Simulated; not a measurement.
Species: Rn4+. Configuration: [Hg] 6p2.

Method: Dirac Kohn-Sham, BLYP, spin-unpolarised, spherical densities, finite nucleus; open shells are shared between the two j in proportion to 2j + 1; Fermi nuclear charge, rms radius 5.6915 fm; computed with a radial shooting solver on a logarithmic mesh with Libxc functionals.

Energy parts (hartree):
| part | energy |
|---|---|
| total | -23609.3979 |
| kinetic | 27968.5262 |
| electron-nucleus | -60013.5876 |
| Hartree | 8859.6866 |
| exchange-correlation | -424.0231 |

Orbitals (lengths in bohr, moments of r in powers of bohr; r(90%) holds 90 % of the orbital's charge):
orbital      occ.  eigenvalue (hartree)  r(90%)      <r>   <1/r>  small-component weight
1s1/2           2             -3616.434  0.0277  0.01505   109.2                1.09e-01
2s1/2           2             -659.2837  0.0985  0.06253   27.24                2.53e-02
2p1/2           2             -634.7666  0.0857  0.05102   27.21                2.55e-02
2p3/2           4             -533.6619  0.0982  0.06045   21.08                2.21e-02
3s1/2           2             -162.8710   0.240   0.1626   9.968                8.60e-03
3p1/2           2             -151.6604   0.231   0.1532   9.883                8.56e-03
3p3/2           4             -128.7945   0.255   0.1703   8.274                7.57e-03
3d3/2           4             -110.4517   0.229   0.1475   8.176                7.46e-03
3d5/2           6             -105.6635   0.236   0.1526   7.830                7.20e-03
4s1/2           2             -40.03189   0.511   0.3565   4.253                3.03e-03
4p1/2           2             -35.07517   0.517   0.3563   4.145                2.93e-03
4p3/2           4             -29.32599   0.567   0.3915   3.590                2.55e-03
4d3/2           4             -21.26896   0.583   0.3924   3.401                2.34e-03
4d5/2           6             -20.19773   0.599   0.4034   3.279                2.25e-03
4f5/2           6              -9.67933   0.635   0.4043   2.975                1.90e-03
4f7/2           8              -9.42040   0.643   0.4101   2.929                1.86e-03
5s1/2           2              -8.96900    1.09   0.7691   1.823                8.85e-04
5p1/2           2              -7.16814    1.16   0.8104   1.708                7.97e-04
5p3/2           4              -5.96098    1.28   0.8938   1.505                6.72e-04
5d3/2           4              -3.36728    1.54    1.048   1.258                4.89e-04
5d5/2           6              -3.20186    1.59    1.081   1.214                4.62e-04
5f5/2           0              -0.90856    3.34    2.093  0.6178                1.27e-04
5f7/2           0              -0.89940    3.38    2.126  0.6069                1.22e-04
6s1/2           2              -2.26586    2.48    1.747  0.7492                1.98e-04
6p1/2    0.666667              -1.78365    2.79    1.957  0.6620                1.58e-04
6p3/2     1.33333              -1.58988    3.06    2.151  0.5945                1.33e-04
7s1/2           0              -0.94754    4.92    3.542  0.3657                6.17e-05

The highest occupied level is 6p3/2 at -43.263 eV. The electron density at the nucleus is 3.761e+06 e/bohr^3. Summed over all electrons, <r^2> = 42.34 bohr^2, which gives a Langevin (diamagnetic) susceptibility term of -33.5 x 10^-6 cm^3/mol. The density falls to 0.001 e/bohr^3 at r = 3.56 bohr.

Run time: the run behind this took 0.19 s of wall time on one thread (processor not recorded).
